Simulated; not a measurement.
Species: Pb II. Configuration: [Xe] 4f14 5d9 6s2 6p1 7s1 (not the ground configuration).

Method: scalar-relativistic Kohn-Sham, PBE, spin-polarised, spherical densities, finite nucleus; open shells are filled with parallel spins first (spin-orbit coupling, left out, can overturn this in heavy ions); Fermi nuclear charge, rms radius 5.5012 fm; computed with a radial shooting solver on a logarithmic mesh with Libxc functionals.

Energy parts (hartree):
part                       energy
total                 -20874.8316
kinetic                23577.1425
electron-nucleus      -52054.6129
Hartree                 7988.2919
exchange-correlation    -385.6531

Orbitals (lengths in bohr, moments of r in powers of bohr; <r^-3> diverges for s and p1/2; r(max) is where P^2 peaks):
| orbital | occ. | eigenvalue (hartree) | <r^2> | r(max) | <r^-3> |
|---|---|---|---|---|---|
| 1s up | 1 | -3237.311 | 0.0003575 | 0.009847 | - |
| 1s down | 1 | -3237.310 | 0.0003575 | 0.009847 | - |
| 2s up | 1 | -579.6214 | 0.005422 | 0.05717 | - |
| 2s down | 1 | -579.6173 | 0.005422 | 0.05717 | - |
| 2p up | 3 | -497.4903 | 0.004618 | 0.04761 | 29550 |
| 2p down | 3 | -497.4866 | 0.004618 | 0.04761 | 29550 |
| 3s up | 1 | -139.6361 | 0.03487 | 0.1612 | - |
| 3s down | 1 | -139.6342 | 0.03486 | 0.1612 | - |
| 3p up | 3 | -116.0715 | 0.03612 | 0.1613 | 6856 |
| 3p down | 3 | -116.0693 | 0.03612 | 0.1613 | 6856 |
| 3d up | 5 | -91.97917 | 0.02992 | 0.1314 | 832.7 |
| 3d down | 5 | -91.97585 | 0.02992 | 0.1314 | 832.7 |
| 4s up | 1 | -32.11300 | 0.1666 | 0.3623 | - |
| 4s down | 1 | -32.10853 | 0.1666 | 0.3623 | - |
| 4p up | 3 | -24.38599 | 0.1909 | 0.3823 | 1686 |
| 4p down | 3 | -24.38173 | 0.1909 | 0.3823 | 1686 |
| 4d up | 5 | -15.42497 | 0.2143 | 0.3883 | 181.0 |
| 4d down | 5 | -15.42002 | 0.2142 | 0.3883 | 181.0 |
| 5s up | 1 | -5.93530 | 0.8131 | 0.7887 | - |
| 5s down | 1 | -5.91071 | 0.8116 | 0.7881 | - |
| 4f up | 7 | -5.53151 | 0.2465 | 0.3498 | 36.71 |
| 4f down | 7 | -5.52528 | 0.2461 | 0.3498 | 36.74 |
| 5p up | 3 | -3.78729 | 1.065 | 0.8806 | 315.8 |
| 5p down | 3 | -3.75838 | 1.063 | 0.8799 | 317.0 |
| 5d up | 5 | -1.37675 | 1.849 | 1.063 | 22.34 |
| 5d down | 4 | -1.34217 | 1.839 | 1.061 | 22.49 |
| 6s up | 1 | -0.91832 | 5.074 | 1.883 | - |
| 6s down | 1 | -0.87687 | 5.080 | 1.879 | - |
| 6p up | 1 | -0.52052 | 8.463 | 2.345 | 33.77 |
| 6p down | 0 | -0.47983 | 8.493 | 2.347 | 33.48 |
| 7s up | 1 | -0.24088 | 30.23 | 4.822 | - |
| 6d up | 0 | -0.18615 | 26.22 | 4.174 | 1.100 |
| 7p up | 0 | -0.15712 | 48.21 | 6.044 | 6.508 |

The highest occupied level is 7s up at -6.555 eV. The configuration is held as typed, so some empty levels lie below it. The electron density at the nucleus is 2.956e+06 e/bohr^3 (large components only).

Run time: the run behind this needed 0.35 s on one thread (processor not recorded).
